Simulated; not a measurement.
Family: Si29H36 with surface Si-H replaced by Si-Br. Isolated molecules, 0 K electronic values unless said otherwise. Each species was relaxed from one start; no search for lower structures was made at this level.

The dipole moment from two functionals at the same geometries (PBE-D3(BJ)/def2-SVP), both: PBE-D3(BJ)/def2-SVP and PBE0-D3(BJ)/def2-SVP.

```tsv
species	PBE-D3(BJ)/def2-SVP (D)
0 of 12 monohydride sites (Si29H36 nanodot)	0.00
1 of 12 monohydride sites (Si29H35(Br)1 nanodot, groups spread as far apart as possible)	1.37
2 of 12 monohydride sites (Si29H34(Br)2 nanodot, groups spread as far apart as possible)	1.13
4 of 12 monohydride sites (Si29H32(Br)4 nanodot, groups spread as far apart as possible)	0.00
```

Problem. What does PBE0-D3(BJ)/def2-SVP give for each?

Solution. 
- 0 of 12 monohydride sites (Si29H36 nanodot): 0.00
- 1 of 12 monohydride sites (Si29H35(Br)1 nanodot, groups spread as far apart as possible): 1.57
- 2 of 12 monohydride sites (Si29H34(Br)2 nanodot, groups spread as far apart as possible): 1.33
- 4 of 12 monohydride sites (Si29H32(Br)4 nanodot, groups spread as far apart as possible): 0.00
Over these rows, drawn at random from the members with no instability flagged (it was tested for open shells, ions and some series alone), PBE minus PBE0-D3(BJ): mean -0.10 D, from -0.20 D to 0.00 D.
